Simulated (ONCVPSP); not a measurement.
## Before and after: ONCV potential for nobelium

- Element: nobelium (No)
- Generator: ONCVPSP 4.0.1
- Type: optimised norm-conserving Vanderbilt (ONCV)
- Functional: LDA (Perdew-Wang 92)
- Relativity: scalar-relativistic
- Frozen core: [Xe] 4f14 5d10
- Valence charge: 24
- Reference configuration: 5f14 6s2 6p6 7s2
- Partial waves: 6s+7s: rc 2.15 bohr, ncon 5, nbas 8, qcut 4.2 1/bohr, 2 projectors; 6p: rc 2.15 bohr, ncon 4, nbas 7, qcut 5.2 1/bohr, 2 projectors, debl 0.6 Ha; d scattering state at 0.08 Ha: rc 2.20 bohr, ncon 4, nbas 8, qcut 4.3 1/bohr, 2 projectors, debl 3.7 Ha; 5f: rc 1.15 bohr, ncon 4, nbas 8, qcut 13.1 1/bohr, 2 projectors, debl 3.2 Ha
- Local potential: polynomial inside 0.80 bohr (lpopt 3, dvloc0 2 Ha)
- Core correction: none

In the p channel the program set the typed energies aside and used -0.950, 0.250 Ha. In the d channel the program set the typed energies aside and used 0.050, 3.750 Ha.

All-electron outer shells of the reference configuration (LDA (PZ), scalar-relativistic, ld1.x):

```csv
shell,level (eV),outermost node (bohr),outermost maximum (bohr)
6s,-64.32,0.64,1.09
6p,-25.85,0.73,1.35
5f,-5.94,0.36,0.79
7s,-4.35,1.45,3.08
```

Change: local potential polynomial inside 0.80 bohr (lpopt 3, dvloc0 7.5 Ha).

Cutoffs: the cutoffs (Ha) at which the residual kinetic energy of the hardest occupied pseudo-wave falls to 1 and 0.1 mHa per electron; they do not see the model core or the augmentation charge, which bear on the density cutoff. Errors are all-electron minus pseudo energies relative to the spin-unpolarised reference configuration.

Task: What does the change do?

Result: The potential gets neither clearly harder nor softer (75 Ha and 84 Ha → 75 Ha and 84 Ha); both files keep a bound ghost (p, s); the lowest positive-energy flag moves from d at 59.8 eV to d at 104.5 eV; the errors of the 4 common tests hardly move; the range in which the d phases agree widens (upper end 2.1 → 3.8).

```csv
quantity,base,changed
"cutoff, loose",75 Ha,75 Ha
"cutoff, tight",84 Ha,84 Ha
bound ghosts,"s, p","s, p"
GHOST(+) flags under 300 eV,d at 59.8 eV,d at 104.5 eV
"error for 5f14 6s2 6p6 7s1, meV [ΔE 7.16 eV]",-5.2,-5.2
"error for 5f14 6s2 6p6 7s0, meV [ΔE 20.37 eV]",-14,-14
"error for 5f13 6s2 6p6 7s0, meV [ΔE 49.35 eV]",+43,+39
"error for 5f14 6s2 6p6 7s0 7p2, meV [ΔE 7.82 eV]",-6.8,-6.8
s: phases at 2.18 bohr within 0.05 rad from the reference energy up to (Ha; the scan ends near 5),4.4,4.8
p: phases at 2.18 bohr within 0.05 rad from the reference energy up to (Ha; the scan ends near 5),to the end of the scan,to the end of the scan
d: phases at 2.23 bohr within 0.05 rad from the reference energy up to (Ha; the scan ends near 5),2.1,3.8
f: phases at 1.17 bohr within 0.05 rad from the reference energy up to (Ha; the scan ends near 5),to the end of the scan,to the end of the scan
```

 A true bound ghost makes a file unfit for plane-wave use even where its test errors are small: the radial tests pick states by their node count and pass the ghost by.

Two timed runs behind this took 4.9 s of wall time each, on one thread (processor not recorded).
